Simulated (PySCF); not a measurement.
Gas-phase reaction: 2 SiH₄ + 3 H₂ + 4 CH₃COOH → 2 Si(OH)₃OCH₃ + 3 C₂H₆

Computed with PySCF and rigid-rotor harmonic-oscillator thermochemistry at 1 bar. † marks an energy on the PBE0/def2-TZVP geometry and frequencies; other levels use their own. MP2 freezes the core. 6-31G* has spherical d functions here. All species are closed-shell singlets. B3LYP is the form with VWN-RPA correlation. Si(OH)₃OCH₃: computed as isolated molecules; such fragments, hydroxides, amides, oligomers or adducts are transient or little studied in the gas. MP2 isn't extrapolated to the basis-set limit.

| level | ΔH°(298 K), kJ |
|---|---|
| B3LYP/def2-TZVP† | [?] |
| BLYP/def2-TZVP† | -968 |
| HF/6-31G* | [?] |
| HF/def2-TZVP† | -1143 |
| MP2/def2-SVP† | -987 |
| MP2/def2-TZVPP† | -1210 |
| PBE/def2-SVP | -858 |
| PBE/def2-TZVP† | [?] |
| PBE0/def2-TZVP | -1111 |
| r2SCAN/def2-TZVP† | [?] |

Question: Complete the blanks.

Answer: 
- B3LYP/def2-TZVP†, ΔH°(298 K), kJ: -1072
- HF/6-31G*, ΔH°(298 K), kJ: -1021
- PBE/def2-TZVP†, ΔH°(298 K), kJ: -1007
- r2SCAN/def2-TZVP†, ΔH°(298 K), kJ: -1115
